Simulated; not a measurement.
Q: Charge is removed step by step from the 3s level of Hg, starting from [Hg]. All-electron calculation, scalar-relativistic Kohn-Sham, BLYP, spin-unpolarised, spherical densities, finite nucleus; Fermi nuclear charge, rms radius 5.4648 fm. Program: a radial shooting solver on a logarithmic mesh with Libxc functionals. At the starting occupation the eigenvalue is -3496.9 eV. Estimate the energy to remove one whole electron from this level, the eigenvalue at the end, and how far E(n) bends from a straight line.

A: Delta-SCF 3524.2 eV; final eigenvalue -3561.9 eV; the deviation from the straight line is -8.141 eV at 0.5 electron removed, the largest on the grid computed. Slater's transition state (half an electron removed) gives 3529.0 eV. Integrating minus the eigenvalue over the occupation (Janak's theorem) gives 3529.2 eV. In this scalar-relativistic scheme the density is built from large components alone, so the theorem holds only approximately. The mean slope of the eigenvalue, de/dn, is 65.0 eV per electron.

Cost: 9 timed runs behind this took 0.19 to 0.21 s of wall time each (median 0.2 s), on one thread of Arm Neoverse N1. The hosts were shared with other jobs.
